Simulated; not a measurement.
# Molecular dynamics of BClH$_{7}$NO$_{2}$Si

Input:

```yaml
crystal:
  periodic: [false, false, false]
  atoms:
    - { symbol: B, position_ang: [-0.140707, -0.021453, 0.442903] }
    - { symbol: "N", position_ang: [0.247883, 0.085427, 1.931902] }
    - { symbol: H, position_ang: [-0.335878, -0.454682, 2.578295] }
    - { symbol: H, position_ang: [1.238852, -0.117097, 2.108432] }
    - { symbol: O, position_ang: [0.936057, -0.290012, -0.39073] }
    - { symbol: H, position_ang: [0.659289, -0.409443, -1.314557] }
    - { symbol: Cl, position_ang: [-1.743302, -0.912766, 0.108943] }
    - { symbol: O, position_ang: [-0.529274, 1.633687, 0.455137] }
    - { symbol: Si, position_ang: [-1.972393, 2.406965, -0.035351] }
    - { symbol: H, position_ang: [-2.214255, 2.063203, -1.4732] }
    - { symbol: H, position_ang: [-3.142266, 2.015186, 0.820049] }
    - { symbol: H, position_ang: [-1.735526, 3.883245, 0.110761] }
    - { symbol: H, position_ang: [-0.180582, 1.379944, 1.508816] }
basis:
  gaussian: { orbitals: def2-SVP }
hamiltonian:
  xc: pbe
md:
  timestep: 0.5
  n_steps: 200
  ensemble: nve
  temperature: 100.0
  initial_velocities: maxwell_boltzmann
  seed: 11159
```

Launched with:

```bash
$ dft run input.yaml --threads 4 --pin off --max-ram 5120MiB --backend cpu --events-out ev --progress --plain --runs-dir out
```

It starts at the highest image of a converged band, a first-order saddle point between two minima.

Output, in part (one step line in 3, the closing report, with atoms numbered from 0):

```
md step     0: t =     0.00 fs  T =   100.0 K  F+E_penalty+E_count = -26751.03141189 eV  E_kin = 0.142186 eV  conserved = -26750.88922590 eV  (29 SCF iters)
md step     3: t =     1.50 fs  T =    94.5 K  F+E_penalty+E_count = -26751.02349563 eV  E_kin = 0.134347 eV  conserved = -26750.88914869 eV  (32 SCF iters)
md step     6: t =     3.00 fs  T =    84.3 K  F+E_penalty+E_count = -26751.00888078 eV  E_kin = 0.119799 eV  conserved = -26750.88908169 eV  (32 SCF iters)
md step     9: t =     4.50 fs  T =    75.4 K  F+E_penalty+E_count = -26750.99631507 eV  E_kin = 0.107215 eV  conserved = -26750.88909987 eV  (32 SCF iters)
md step    12: t =     6.00 fs  T =    67.6 K  F+E_penalty+E_count = -26750.98515287 eV  E_kin = 0.096076 eV  conserved = -26750.88907697 eV  (32 SCF iters)
md step    15: t =     7.50 fs  T =    62.3 K  F+E_penalty+E_count = -26750.97771715 eV  E_kin = 0.088641 eV  conserved = -26750.88907642 eV  (32 SCF iters)
md step    18: t =     9.00 fs  T =    59.3 K  F+E_penalty+E_count = -26750.97342223 eV  E_kin = 0.084292 eV  conserved = -26750.88912976 eV  (30 SCF iters)
md step    21: t =    10.50 fs  T =    54.7 K  F+E_penalty+E_count = -26750.96692608 eV  E_kin = 0.077845 eV  conserved = -26750.88908152 eV  (33 SCF iters)
md step    24: t =    12.00 fs  T =    52.4 K  F+E_penalty+E_count = -26750.96350218 eV  E_kin = 0.074457 eV  conserved = -26750.88904493 eV  (24 SCF iters)
md step    27: t =    13.50 fs  T =    54.9 K  F+E_penalty+E_count = -26750.96721690 eV  E_kin = 0.078106 eV  conserved = -26750.88911041 eV  (33 SCF iters)
md step    30: t =    15.00 fs  T =    57.3 K  F+E_penalty+E_count = -26750.97060825 eV  E_kin = 0.081476 eV  conserved = -26750.88913205 eV  (32 SCF iters)
md step    33: t =    16.50 fs  T =    57.4 K  F+E_penalty+E_count = -26750.97074679 eV  E_kin = 0.081656 eV  conserved = -26750.88909108 eV  (32 SCF iters)
md step    36: t =    18.00 fs  T =    58.2 K  F+E_penalty+E_count = -26750.97179742 eV  E_kin = 0.082693 eV  conserved = -26750.88910432 eV  (32 SCF iters)
md step    39: t =    19.50 fs  T =    59.0 K  F+E_penalty+E_count = -26750.97303671 eV  E_kin = 0.083943 eV  conserved = -26750.88909358 eV  (32 SCF iters)
md step    42: t =    21.00 fs  T =    61.0 K  F+E_penalty+E_count = -26750.97583424 eV  E_kin = 0.086771 eV  conserved = -26750.88906283 eV  (32 SCF iters)
md step    45: t =    22.50 fs  T =    66.5 K  F+E_penalty+E_count = -26750.98363683 eV  E_kin = 0.094560 eV  conserved = -26750.88907704 eV  (32 SCF iters)
md step    48: t =    24.00 fs  T =    74.8 K  F+E_penalty+E_count = -26750.99547762 eV  E_kin = 0.106426 eV  conserved = -26750.88905156 eV  (32 SCF iters)
md step    51: t =    25.50 fs  T =    89.4 K  F+E_penalty+E_count = -26751.01602031 eV  E_kin = 0.127086 eV  conserved = -26750.88893411 eV  (31 SCF iters)
md step    54: t =    27.00 fs  T =   121.0 K  F+E_penalty+E_count = -26751.06091275 eV  E_kin = 0.172045 eV  conserved = -26750.88886751 eV  (31 SCF iters)
md step    57: t =    28.50 fs  T =   176.9 K  F+E_penalty+E_count = -26751.14059244 eV  E_kin = 0.251585 eV  conserved = -26750.88900754 eV  (30 SCF iters)
md step    60: t =    30.00 fs  T =   247.8 K  F+E_penalty+E_count = -26751.24184127 eV  E_kin = 0.352361 eV  conserved = -26750.88947987 eV  (31 SCF iters)
md step    63: t =    31.50 fs  T =   311.1 K  F+E_penalty+E_count = -26751.33149121 eV  E_kin = 0.442275 eV  conserved = -26750.88921581 eV  (30 SCF iters)
md step    66: t =    33.00 fs  T =   402.3 K  F+E_penalty+E_count = -26751.46103331 eV  E_kin = 0.571947 eV  conserved = -26750.88908657 eV  (30 SCF iters)
md step    69: t =    34.50 fs  T =   512.7 K  F+E_penalty+E_count = -26751.61973029 eV  E_kin = 0.728950 eV  conserved = -26750.89078076 eV  (30 SCF iters)
md step    72: t =    36.00 fs  T =   530.5 K  F+E_penalty+E_count = -26751.64414267 eV  E_kin = 0.754228 eV  conserved = -26750.88991460 eV  (30 SCF iters)
md step    75: t =    37.50 fs  T =   517.6 K  F+E_penalty+E_count = -26751.62496012 eV  E_kin = 0.735912 eV  conserved = -26750.88904769 eV  (31 SCF iters)
md step    78: t =    39.00 fs  T =   553.0 K  F+E_penalty+E_count = -26751.67599635 eV  E_kin = 0.786272 eV  conserved = -26750.88972420 eV  (31 SCF iters)
md step    81: t =    40.50 fs  T =   577.3 K  F+E_penalty+E_count = -26751.71188799 eV  E_kin = 0.820882 eV  conserved = -26750.89100580 eV  (31 SCF iters)
md step    84: t =    42.00 fs  T =   504.1 K  F+E_penalty+E_count = -26751.60608532 eV  E_kin = 0.716809 eV  conserved = -26750.88927608 eV  (31 SCF iters)
md step    87: t =    43.50 fs  T =   461.4 K  F+E_penalty+E_count = -26751.54524929 eV  E_kin = 0.655999 eV  conserved = -26750.88924982 eV  (30 SCF iters)
md step    90: t =    45.00 fs  T =   457.9 K  F+E_penalty+E_count = -26751.54155378 eV  E_kin = 0.651031 eV  conserved = -26750.89052277 eV  (31 SCF iters)
md step    93: t =    46.50 fs  T =   399.4 K  F+E_penalty+E_count = -26751.45703197 eV  E_kin = 0.567859 eV  conserved = -26750.88917320 eV  (31 SCF iters)
md step    96: t =    48.00 fs  T =   380.5 K  F+E_penalty+E_count = -26751.42976046 eV  E_kin = 0.540967 eV  conserved = -26750.88879364 eV  (31 SCF iters)
md step    99: t =    49.50 fs  T =   435.1 K  F+E_penalty+E_count = -26751.50867764 eV  E_kin = 0.618587 eV  conserved = -26750.89009038 eV  (31 SCF iters)
md step   102: t =    51.00 fs  T =   460.4 K  F+E_penalty+E_count = -26751.54506694 eV  E_kin = 0.654687 eV  conserved = -26750.89038006 eV  (31 SCF iters)
md step   105: t =    52.50 fs  T =   453.9 K  F+E_penalty+E_count = -26751.53432646 eV  E_kin = 0.645391 eV  conserved = -26750.88893502 eV  (31 SCF iters)
md step   108: t =    54.00 fs  T =   495.0 K  F+E_penalty+E_count = -26751.59464546 eV  E_kin = 0.703811 eV  conserved = -26750.89083487 eV  (31 SCF iters)
md step   111: t =    55.50 fs  T =   464.2 K  F+E_penalty+E_count = -26751.54984505 eV  E_kin = 0.659983 eV  conserved = -26750.88986178 eV  (31 SCF iters)
md step   114: t =    57.00 fs  T =   411.8 K  F+E_penalty+E_count = -26751.47440238 eV  E_kin = 0.585507 eV  conserved = -26750.88889522 eV  (31 SCF iters)
md step   117: t =    58.50 fs  T =   423.1 K  F+E_penalty+E_count = -26751.49091892 eV  E_kin = 0.601528 eV  conserved = -26750.88939097 eV  (31 SCF iters)
md step   120: t =    60.00 fs  T =   457.2 K  F+E_penalty+E_count = -26751.54025797 eV  E_kin = 0.650062 eV  conserved = -26750.89019609 eV  (30 SCF iters)
md step   123: t =    61.50 fs  T =   470.0 K  F+E_penalty+E_count = -26751.55717702 eV  E_kin = 0.668300 eV  conserved = -26750.88887737 eV  (30 SCF iters)
md step   126: t =    63.00 fs  T =   539.2 K  F+E_penalty+E_count = -26751.65686261 eV  E_kin = 0.766655 eV  conserved = -26750.89020723 eV  (29 SCF iters)
md step   129: t =    64.50 fs  T =   577.2 K  F+E_penalty+E_count = -26751.71112289 eV  E_kin = 0.820638 eV  conserved = -26750.89048467 eV  (30 SCF iters)
md step   132: t =    66.00 fs  T =   538.1 K  F+E_penalty+E_count = -26751.65497631 eV  E_kin = 0.765122 eV  conserved = -26750.88985452 eV  (30 SCF iters)
md step   135: t =    67.50 fs  T =   473.4 K  F+E_penalty+E_count = -26751.56286415 eV  E_kin = 0.673096 eV  conserved = -26750.88976812 eV  (31 SCF iters)
md step   138: t =    69.00 fs  T =   394.4 K  F+E_penalty+E_count = -26751.45089551 eV  E_kin = 0.560781 eV  conserved = -26750.89011408 eV  (32 SCF iters)
md step   141: t =    70.50 fs  T =   287.5 K  F+E_penalty+E_count = -26751.29802598 eV  E_kin = 0.408741 eV  conserved = -26750.88928536 eV  (32 SCF iters)
md step   144: t =    72.00 fs  T =   229.4 K  F+E_penalty+E_count = -26751.21497345 eV  E_kin = 0.326140 eV  conserved = -26750.88883346 eV  (31 SCF iters)
md step   147: t =    73.50 fs  T =   255.7 K  F+E_penalty+E_count = -26751.25317574 eV  E_kin = 0.363543 eV  conserved = -26750.88963243 eV  (32 SCF iters)
md step   150: t =    75.00 fs  T =   307.1 K  F+E_penalty+E_count = -26751.32614252 eV  E_kin = 0.436599 eV  conserved = -26750.88954390 eV  (32 SCF iters)
md step   153: t =    76.50 fs  T =   371.2 K  F+E_penalty+E_count = -26751.41770372 eV  E_kin = 0.527754 eV  conserved = -26750.88994942 eV  (31 SCF iters)
md step   156: t =    78.00 fs  T =   416.3 K  F+E_penalty+E_count = -26751.48197163 eV  E_kin = 0.591911 eV  conserved = -26750.89006018 eV  (32 SCF iters)
md step   159: t =    79.50 fs  T =   426.7 K  F+E_penalty+E_count = -26751.49688136 eV  E_kin = 0.606718 eV  conserved = -26750.89016293 eV  (32 SCF iters)
md step   162: t =    81.00 fs  T =   410.4 K  F+E_penalty+E_count = -26751.47301479 eV  E_kin = 0.583596 eV  conserved = -26750.88941881 eV  (32 SCF iters)
md step   165: t =    82.50 fs  T =   413.6 K  F+E_penalty+E_count = -26751.47819965 eV  E_kin = 0.588072 eV  conserved = -26750.89012782 eV  (31 SCF iters)
md step   168: t =    84.00 fs  T =   403.9 K  F+E_penalty+E_count = -26751.46362286 eV  E_kin = 0.574305 eV  conserved = -26750.88931743 eV  (30 SCF iters)
md step   171: t =    85.50 fs  T =   426.1 K  F+E_penalty+E_count = -26751.49534387 eV  E_kin = 0.605889 eV  conserved = -26750.88945448 eV  (30 SCF iters)
md step   174: t =    87.00 fs  T =   476.8 K  F+E_penalty+E_count = -26751.56788564 eV  E_kin = 0.677891 eV  conserved = -26750.88999470 eV  (30 SCF iters)
md step   177: t =    88.50 fs  T =   508.8 K  F+E_penalty+E_count = -26751.61341819 eV  E_kin = 0.723471 eV  conserved = -26750.88994688 eV  (31 SCF iters)
md step   180: t =    90.00 fs  T =   530.1 K  F+E_penalty+E_count = -26751.64313031 eV  E_kin = 0.753740 eV  conserved = -26750.88938982 eV  (32 SCF iters)
md step   183: t =    91.50 fs  T =   571.5 K  F+E_penalty+E_count = -26751.70312370 eV  E_kin = 0.812561 eV  conserved = -26750.89056279 eV  (32 SCF iters)
md step   186: t =    93.00 fs  T =   549.4 K  F+E_penalty+E_count = -26751.67148379 eV  E_kin = 0.781194 eV  conserved = -26750.89029012 eV  (32 SCF iters)
md step   189: t =    94.50 fs  T =   487.1 K  F+E_penalty+E_count = -26751.58171194 eV  E_kin = 0.692519 eV  conserved = -26750.88919312 eV  (32 SCF iters)
md step   192: t =    96.00 fs  T =   459.2 K  F+E_penalty+E_count = -26751.54337963 eV  E_kin = 0.652922 eV  conserved = -26750.89045725 eV  (32 SCF iters)
md step   195: t =    97.50 fs  T =   384.8 K  F+E_penalty+E_count = -26751.43705240 eV  E_kin = 0.547092 eV  conserved = -26750.88996027 eV  (32 SCF iters)
md step   198: t =    99.00 fs  T =   296.6 K  F+E_penalty+E_count = -26751.31054677 eV  E_kin = 0.421700 eV  conserved = -26750.88884641 eV  (30 SCF iters)
md step   200: t =   100.00 fs  T =   281.7 K  F+E_penalty+E_count = -26751.28917087 eV  E_kin = 0.400471 eV  conserved = -26750.88870000 eV  (29 SCF iters)
Total energy: -26751.28921050 eV, -983.0917458107 hartree
Atom 0 at    -0.263833     0.351308     0.402759 Å, force     3.277325    -3.222576    -0.384277 eV/Å
Atom 1 at     0.308581    -0.295894     1.858599 Å, force     0.629331    -2.560411     0.370997 eV/Å
Atom 2 at    -0.424208    -1.065145     1.997523 Å, force     1.105330     0.631427    -0.189724 eV/Å
Atom 3 at     1.266641    -0.755971     1.773360 Å, force    -1.211593     0.364990    -0.625179 eV/Å
Atom 4 at     0.966956    -0.103937    -0.377460 Å, force    -1.591422     0.825182     0.578723 eV/Å
Atom 5 at     1.052354     0.286770    -1.264126 Å, force    -0.284474     0.076496     0.047948 eV/Å
Atom 6 at    -1.720421    -0.859538     0.291283 Å, force    -1.024026    -0.394702    -0.863727 eV/Å
Atom 7 at    -0.647613     1.620323     0.504929 Å, force    -0.584968     2.225500    -0.218039 eV/Å
Atom 8 at    -1.972161     2.354133    -0.238217 Å, force     0.131354     0.648906     0.412234 eV/Å
Atom 9 at    -2.098772     2.006203    -1.694503 Å, force    -0.022940    -0.073088     0.037047 eV/Å
Atom 10 at    -3.264598     2.147433     0.515273 Å, force     0.104568    -0.145437    -0.141331 eV/Å
Atom 11 at    -1.590255     3.803979    -0.072560 Å, force    -0.220345     0.016384    -0.218087 eV/Å
Atom 12 at     0.402153     0.097071     2.771429 Å, force    -0.308140     1.607329     1.193415 eV/Å
Dipole moment:     0.389822    -0.064655     0.601202 e Å
```

The run went to its last step. The conserved energy stayed within 0.14 meV per atom of its start (net change 0.04 meV per atom), so the integration is sound. The kinetic energy rose, since the run started high on the potential surface and went downhill. A run of 0.1 ps of so small a system gives no equilibrium averages. The orbitals stay closed-shell, which can raise the energy where a bond breaks towards radicals; this wasn't checked here.

Between its relaxed ends the band would form B1–O8, N2–H13 and break O8–H13. These pairs go: B1–O8 1.70 → 1.33 Å, N2–H13 1.43 → 1.00 Å, O8–H13 1.14 → 2.93 Å. In the last frame they stand as after the step (other bonds may differ from the relaxed reactants and products). It ends as one piece, BClH7NO2Si. Pairs count as bonded within 1.25 times the sum of covalent radii (0.12 Å more for H–H).

Last frame:

```xyz
13
Properties=species:S:1:pos:R:3
B -0.264 0.351 0.403
N 0.309 -0.296 1.859
H -0.424 -1.065 1.998
H 1.267 -0.756 1.773
O 0.967 -0.104 -0.378
H 1.052 0.287 -1.264
Cl -1.720 -0.860 0.291
O -0.648 1.620 0.505
Si -1.972 2.354 -0.238
H -2.099 2.006 -1.694
H -3.265 2.147 0.515
H -1.590 3.804 -0.073
H 0.402 0.097 2.771
```

The run took 2.6 min on 4 threads of Intel(R) Xeon(R) 6975P-C (Granite Rapids), with other jobs on the host, peak memory 0.19 GiB.
